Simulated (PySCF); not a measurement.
These compounds are isomers of formula C7H5F3.

A. benzotrifluoride
B. `FC1=C[C@@]2(C(F)F)C=C[C@@H]12`
C. SMILES Fc1ccccc1C(F)F
D. SMILES C1=CCC(C(=C(F)F)F)=C1

Spectrum 1. ¹H NMR (300 MHz, computed): δ 7.13 (m, 1H), 7.04 (m, 1H), 6.48 (m, 1H), 5.57 (m, 1H), 4.01 (m, 1H). ¹³C{¹H} NMR (computed): δ 178.7 (C), 154.3 (CH), 153.9 (CH), 121.3 (CH), 115.4 (CH), 57.4 (CH), 52.3 (C).

Spectrum 2. ¹H NMR (300 MHz, computed): δ 8.21 (m, 1H), 7.79 (m, 1H), 7.60 (m, 1H), 7.44 (m, 1H), 7.41 (m, 1H). ¹³C{¹H} NMR (computed): δ 169.9 (C), 138.0 (CH), 135.5 (CH), 130.2 (C), 130.1 (CH), 121.2 (CH), 115.2 (CH).

Spectrum 3. ¹H NMR (300 MHz, computed): δ 7.08 (m, 1H), 6.89 (m, 1H), 6.83 (m, 1H), 3.28 (m, 2H). ¹³C{¹H} NMR (computed): δ 168.5 (C), 143.5 (CH), 140.7 (C), 140.4 (CH), 138.8 (C), 138.2 (CH), 44.6 (CH2).

Spectrum 4. ¹H NMR (300 MHz, computed): δ 8.07 (m, 2H), 7.85 (m, 1H), 7.83 (m, 2H). ¹³C{¹H} NMR (computed): δ 137.6 (C), 137.3 (CH), 134.3 (CH), 133.9 (C), 132.2 (CH).

PySCF 2.14.0 with density-fitted response routines calculation with geometry: GFN2-xTB and σ from GIAO-PBE0/pcSseg-1; fast rotation and ring inversion assumed for equivalent nuclei, relativity neglected, one conformer, in vacuum.

Shifts are taken against calculated references (same method and geometry level): TMS for ¹H (σref 31.72), ¹³C (σref 186.93). Splittings of carbon signals by F and P are missing where no couplings were computed. Where no couplings were computed, multiplicities follow the n + 1 count of equivalent neighbours, and m marks all less simple cases (inequivalent or close neighbours, rings, F or P nearby). Shifts are as computed. Against solution values, carbons near 30 ppm lie about +3 ppm off and those near 130 ppm about +5 ppm (rms about the fit 2.1 ppm; single classes can miss by 10 ppm). Of 1328 compounds with measured shifts, 309 miss one by over three times the rms of a fit or turn the order of signals round; such compounds aren't used in these exercises. Signals without a measured value on file couldn't be tested in this way; 1H shifts scatter by 0.2 ppm about their fit, and single ones miss by 0.5 ppm.

Match each spectrum to its structure.

Answers

1–B, 2–C, 3–D, 4–A.

- Spectrum 1 (B): 7 ¹³C signals; δC 154.3 is an alkene CH; δC 153.9 is an alkene CH.
- Spectrum 2 (C): 7 ¹³C signals; δC 169.9 is an aromatic carbon bearing fluorine; δC 138.0 is an aromatic CH.
- Spectrum 3 (D): 7 ¹³C signals; δC 143.5 is an alkene CH; δC 140.7 is a fully substituted alkene carbon.
- Spectrum 4 (A): 5 ¹³C signals; δC 137.3 is an aromatic CH; δC 134.3 is an aromatic CH.

Time and hardware: 4 timed runs behind this (PBE0/pcSseg-1 NMR shielding; inputs of 15 atoms) took 27 to 35 s of wall time each, on one thread of various AMD EPYC and Arm Neoverse processors (where recorded). Some hosts were shared with other jobs.
